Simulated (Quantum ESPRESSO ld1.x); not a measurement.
The numbers below are computed, except where a source is named.
Pa+, configuration [Rn] 5f2 7s2.

Level of theory: scalar-relativistic Kohn-Sham, LDA (Slater exchange, Perdew-Zunger correlation), spin-polarised, spherical densities, point nucleus; open shells are filled with parallel spins first (ld1.x of Quantum ESPRESSO 7.5).

Energy parts (eV):
total: -739934.3
kinetic: 867148.6
electron-nucleus: -1870289.0
Hartree: 275422.6
exchange-correlation: -12216.6

Orbitals (lengths in bohr, moments of r in powers of bohr):
orbital,occ.,eigenvalue (eV),<1/r>
1s up,1,-112977.665,120.6
1s down,1,-112977.666,120.6
2s up,1,-21042.503,28.39
2s down,1,-21042.497,28.39
2p up,3,-17543.946,23.81
2p down,3,-17543.940,23.81
3s up,1,-5297.257,10.47
3s down,1,-5297.110,10.47
3p up,3,-4323.956,9.177
3p down,3,-4323.805,9.178
3d up,5,-3466.736,8.529
3d down,5,-3466.616,8.529
4s up,1,-1344.142,4.564
4s down,1,-1344.029,4.564
4p up,3,-1026.172,4.021
4p down,3,-1026.069,4.021
4d up,5,-702.051,3.632
4d down,5,-701.939,3.632
4f up,7,-356.477,3.287
4f down,7,-356.318,3.287
5s up,1,-302.219,2.049
5s down,1,-301.692,2.051
5p up,3,-204.437,1.767
5p down,3,-203.748,1.769
5d up,5,-100.808,1.457
5d down,5,-99.934,1.459
5f up,2,-10.095,0.8720
5f down,0,-9.184,0.8631
6s up,1,-53.665,0.8758
6s down,1,-52.679,0.8734
6p up,3,-30.086,0.6999
6p down,3,-29.289,0.6953
7s up,1,-10.056,0.3383
7s down,1,-9.862,0.3342

The highest occupied level is 7s down at -9.862 eV. Summed over all electrons, <r^2> = 84.74 bohr^2, which gives a Langevin (diamagnetic) susceptibility term of -67.1 x 10^-6 cm^3/mol. Spin moment in Bohr magnetons: 2.

The calculation behind this took 1.2 s of wall time on one thread (processor not recorded).
